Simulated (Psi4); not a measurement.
Input for Psi4:
```
memory 2 GB

molecule mol {
0 2
C     0.050903    0.606579    0.040885
N     0.002142   -0.786418    0.062737
H    -0.956248    1.058042    0.013970
H    -0.493302   -1.148417   -0.751663
H     0.585541    0.964132    0.922197
H     0.543592    0.991691   -0.868973
}

set {
  basis 6-311++g**
  reference uks
}

energy('b3lyp')
print_variables()
```

Task: What is the computed number of basis functions (B3LYP/6-311++G** run with Psi4)?

Result: 72

Task: What dipole moment does B3LYP/6-311++G** give?

Result: 2.15 D

These values belong to the state on which the SCF converged, which isn't shown to be the lowest.
